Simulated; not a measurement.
Nudged elastic band run: BF$_{2}$H$_{3}$O

Input file:

```yaml
crystal:
  periodic: [false, false, false]
  atoms:
    - { symbol: B, position_ang: [0.05112, 0.089431, 0.090525] }
    - { symbol: H, position_ang: [0.079501, 0.62067, 1.179308] }
    - { symbol: F, position_ang: [1.12486, 0.196036, -0.723036] }
    - { symbol: F, position_ang: [-1.161589, -0.02252, -0.537315] }
    - { symbol: O, position_ang: [0.208462, -1.702529, 0.661171] }
    - { symbol: H, position_ang: [-0.397561, -2.152176, 0.031162] }
    - { symbol: H, position_ang: [-0.270392, -1.716412, 1.517384] }
basis:
  gaussian: { orbitals: "6-31G*" }
hamiltonian:
  xc: pbe
neb:
  order_check: false
  images: 9
  f_tol: 0.05
  max_iterations: 60
  final_atoms:
    - { symbol: B, position_ang: [0.11129117, -0.43135632, -0.84547016] }
    - { symbol: H, position_ang: [-0.24505718, -0.38618104, 3.06561499] }
    - { symbol: F, position_ang: [1.18256207, 0.2734127, -1.20313938] }
    - { symbol: F, position_ang: [-1.09631226, -0.03559821, -1.27785159] }
    - { symbol: O, position_ang: [0.27126972, -1.53174809, -0.05444732] }
    - { symbol: H, position_ang: [-0.59018028, -1.94936066, 0.13753346] }
    - { symbol: H, position_ang: [0.00082777, -0.62666839, 2.396959] }
  initial_path:
    images:
      - { positions_ang: [[0.05112, 0.089431, 0.090525], [0.079501, 0.62067, 1.179308], [1.12486, 0.196036, -0.723036], [-1.161589, -0.02252, -0.537315], [0.208462, -1.702529, 0.661171], [-0.397561, -2.152176, 0.031162], [-0.270392, -1.716412, 1.517384]] }
      - { positions_ang: [[0.03623463, 0.07243843, 0.0737308], [0.05756645, 0.49448608, 1.25274007], [1.1242774, 0.16740125, -0.70801174], [-1.1618065, -0.02427814, -0.56163279], [0.1878697, -1.68563904, 0.63510694], [-0.40131409, -2.16503842, 0.00624377], [-0.2084266, -1.54687015, 1.52102196]] }
      - { positions_ang: [[0.02134926, 0.05544586, 0.05693659], [0.03563191, 0.36830217, 1.32617214], [1.1236948, 0.13876649, -0.69298748], [-1.162024, -0.02603629, -0.58595058], [0.1672774, -1.66874909, 0.60904287], [-0.40506718, -2.17790083, -0.01867447], [-0.14646119, -1.37732831, 1.52465993]] }
      - { positions_ang: [[0.00646389, 0.03845329, 0.04014239], [0.01369736, 0.24211825, 1.39960421], [1.12311221, 0.11013174, -0.67796321], [-1.1622415, -0.02779443, -0.61026837], [0.14668509, -1.65185913, 0.58297881], [-0.40882027, -2.19076325, -0.0435927], [-0.08449579, -1.20778646, 1.52829789]] }
      - { positions_ang: [[-0.00842147, 0.02146072, 0.02334818], [-0.00823719, 0.11593433, 1.47303628], [1.12252961, 0.08149698, -0.66293895], [-1.162459, -0.02955258, -0.63458617], [0.12609279, -1.63496917, 0.55691474], [-0.41257336, -2.20362567, -0.06851093], [-0.02253038, -1.03824461, 1.53193585]] }
      - { positions_ang: [[-0.02330684, 0.00446815, 0.00655398], [-0.03017173, -0.01024958, 1.54646834], [1.12194701, 0.05286223, -0.64791469], [-1.1626765, -0.03131072, -0.65890396], [0.10550049, -1.61807922, 0.53085068], [-0.41632644, -2.21648809, -0.09342917], [0.03943502, -0.86870277, 1.53557382]] }
      - { positions_ang: [[0.00361276, -0.08269674, -0.16385085], [-0.07314882, -0.08543587, 1.85029767], [1.13407002, 0.09697232, -0.75895963], [-1.14940365, -0.03216822, -0.78269348], [0.13865434, -1.60081299, 0.41379108], [-0.45109721, -2.1630626, -0.04723664], [0.03171357, -0.82029589, 1.70785085]] }
      - { positions_ang: [[0.03053236, -0.16986164, -0.33425568], [-0.11612591, -0.16062216, 2.154127], [1.14619303, 0.14108242, -0.87000457], [-1.13613081, -0.03302572, -0.90648301], [0.17180818, -1.58354677, 0.29673148], [-0.48586798, -2.10963711, -0.00104412], [0.02399212, -0.77188901, 1.88012789]] }
      - { positions_ang: [[0.05745196, -0.25702653, -0.5046605], [-0.159103, -0.23580846, 2.45795633], [1.15831604, 0.18519251, -0.98104951], [-1.12285796, -0.03388321, -1.03027254], [0.20496203, -1.56628054, 0.17967188], [-0.52063874, -2.05621163, 0.04514841], [0.01627067, -0.72348214, 2.05240493]] }
      - { positions_ang: [[0.08437157, -0.34419143, -0.67506533], [-0.20208009, -0.31099475, 2.76178566], [1.17043906, 0.22930261, -1.09209445], [-1.10958511, -0.03474071, -1.15406206], [0.23811587, -1.54901431, 0.06261228], [-0.55540951, -2.00278614, 0.09134094], [0.00854922, -0.67507526, 2.22468196]] }
      - { positions_ang: [[0.11129117, -0.43135632, -0.84547016], [-0.24505718, -0.38618104, 3.06561499], [1.18256207, 0.2734127, -1.20313938], [-1.09631226, -0.03559821, -1.27785159], [0.27126972, -1.53174809, -0.05444732], [-0.59018028, -1.94936066, 0.13753346], [0.00082777, -0.62666839, 2.396959]] }
```

Run as:

```bash
$ dft run input.yaml --threads 1 --pin off --max-ram 2048MiB --backend cpu --events-out ev --progress --plain --runs-dir out
```

Output, in part (warnings, iteration lines, the closing report on the highest movable image, with atoms numbered from 0):

```
NEB end point (image 0): max|allowed force component| = 9.628e-3 eV/Å (the criterion of neb.relax_end_points is 1.000e-2)
NEB end point (image 10): max|allowed force component| = 2.093e-2 eV/Å (the criterion of neb.relax_end_points is 1.000e-2)
NEB iter   1: max|band force component| = 7.278e0 eV/Å  barrier→ = 2.7611 eV  barrier← = 3.6813 eV  Δτ_max = 0.1927 Å  (267 SCF iters)
NEB iter   2: max|band force component| = 4.180e0 eV/Å  barrier→ = 1.4516 eV  barrier← = 2.3719 eV  Δτ_max = 0.1969 Å  (276 SCF iters)
NEB iter   3: max|band force component| = 4.337e0 eV/Å  barrier→ = 1.4531 eV  barrier← = 2.3734 eV  Δτ_max = 0.1025 Å  (268 SCF iters)
NEB iter   4: max|band force component| = 5.327e0 eV/Å  barrier→ = 1.2167 eV  barrier← = 2.1370 eV  Δτ_max = 0.0503 Å  (265 SCF iters)
NEB iter   5: max|band force component| = 2.886e0 eV/Å  barrier→ = 1.0041 eV  barrier← = 1.9244 eV  Δτ_max = 0.1012 Å  (239 SCF iters)
NEB iter   6: max|band force component| = 1.692e0 eV/Å  barrier→ = 1.0175 eV  barrier← = 1.9377 eV  Δτ_max = 0.1010 Å  (248 SCF iters)
NEB iter   7: max|band force component| = 1.015e0 eV/Å  barrier→ = 1.0064 eV  barrier← = 1.9267 eV  Δτ_max = 0.1002 Å  (240 SCF iters)
NEB iter   8: max|band force component| = 2.478e0 eV/Å  barrier→ = 0.9723 eV  barrier← = 1.8926 eV  Δτ_max = 0.0507 Å  (250 SCF iters)
NEB iter   9: max|band force component| = 9.446e-1 eV/Å  barrier→ = 0.9568 eV  barrier← = 1.8771 eV  Δτ_max = 0.0643 Å  (240 SCF iters)
NEB iter  10: max|band force component| = 5.589e-1 eV/Å  barrier→ = 0.9647 eV  barrier← = 1.8850 eV  Δτ_max = 0.0665 Å  (235 SCF iters)
NEB iter  11: max|band force component| = 2.440e-1 eV/Å  barrier→ = 0.9637 eV  barrier← = 1.8840 eV  CI = image 3  Δτ_max = 0.0780 Å  (243 SCF iters)
NEB iter  12: max|band force component| = 1.365e0 eV/Å  barrier→ = 0.9622 eV  barrier← = 1.8824 eV  CI = image 3  Δτ_max = 0.0395 Å  (238 SCF iters)
NEB iter  13: max|band force component| = 2.802e-1 eV/Å  barrier→ = 0.9620 eV  barrier← = 1.8823 eV  CI = image 3  Δτ_max = 0.0779 Å  (223 SCF iters)
NEB iter  14: max|band force component| = 1.275e0 eV/Å  barrier→ = 0.9620 eV  barrier← = 1.8823 eV  CI = image 3  Δτ_max = 0.0386 Å  (212 SCF iters)
NEB iter  15: max|band force component| = 3.971e-1 eV/Å  barrier→ = 0.9620 eV  barrier← = 1.8823 eV  CI = image 3  Δτ_max = 0.0540 Å  (205 SCF iters)
NEB iter  16: max|band force component| = 9.545e-2 eV/Å  barrier→ = 0.9620 eV  barrier← = 1.8823 eV  CI = image 3  Δτ_max = 0.0248 Å  (205 SCF iters)
NEB iter  17: max|band force component| = 5.172e-2 eV/Å  barrier→ = 0.9620 eV  barrier← = 1.8823 eV  CI = image 3  Δτ_max = 0.0176 Å  (191 SCF iters)
NEB iter  18: max|band force component| = 2.446e-2 eV/Å  barrier→ = 0.9620 eV  barrier← = 1.8823 eV  CI = image 3  Δτ_max = 0.0000 Å  (411 SCF iters)
Total energy: -8199.04023914 eV, -301.3091712795 hartree
Atom 0 at     0.039429    -0.237027     0.026179 Å, force    -0.000122    -0.000264     0.000402 eV/Å
Atom 1 at    -0.066408     0.138452     1.355564 Å, force     0.000037    -0.000089    -0.000048 eV/Å
Atom 2 at     1.151213     0.315320    -0.494139 Å, force     0.000086    -0.000001    -0.000046 eV/Å
Atom 3 at    -1.155901    -0.024496    -0.583421 Å, force     0.000001    -0.000007    -0.000045 eV/Å
Atom 4 at     0.242523    -1.751740     0.395087 Å, force     0.000011     0.000273     0.000013 eV/Å
Atom 5 at    -0.604912    -2.210123     0.198104 Å, force    -0.000008     0.000011     0.000022 eV/Å
Atom 6 at     0.028458    -0.917886     1.321825 Å, force    -0.000005     0.000077    -0.000299 eV/Å
Dipole moment:    -0.289526    -0.363233     0.298027 e Å
```

It converged. A vibrational analysis at the climbing image gives one clearly imaginary mode, 1285i cm⁻¹: a first-order saddle point. The orbitals stay closed-shell, which can raise the energy where a bond breaks towards radicals; this wasn't checked here.

Final band (atoms are numbered from 1 in the order of the input):

| image | path coordinate (Å) | energy (kcal/mol) | B1–H2 (Å) | O5–H7 (Å) | H2–H7 (Å) |
| --- | --- | --- | --- | --- | --- |
| 0 | 0.00 | 0.0 | 1.21 | 0.98 | 2.39 |
| 1 | 0.47 | 0.4 | 1.22 | 0.98 | 2.17 |
| 2 | 0.95 | 7.1 | 1.24 | 1.00 | 1.58 |
| 3 | 1.42 | 22.2 | 1.39 | 1.26 | 1.06 |
| 4 | 1.88 | 1.4 | 1.73 | 1.70 | 0.80 |
| 5 | 2.33 | -14.7 | 2.18 | 2.11 | 0.75 |
| 6 | 2.78 | -19.5 | 2.57 | 2.47 | 0.75 |
| 7 | 3.23 | -20.7 | 2.99 | 2.73 | 0.75 |
| 8 | 3.68 | -21.0 | 3.37 | 2.72 | 0.75 |
| 9 | 4.14 | -21.2 | 3.67 | 2.66 | 0.75 |
| 10 | 4.59 | -21.2 | 3.93 | 2.63 | 0.75 |

Run time: 3.8 min on 1 thread of Arm Neoverse V1, on a shared host, peak memory 0.1 GiB.
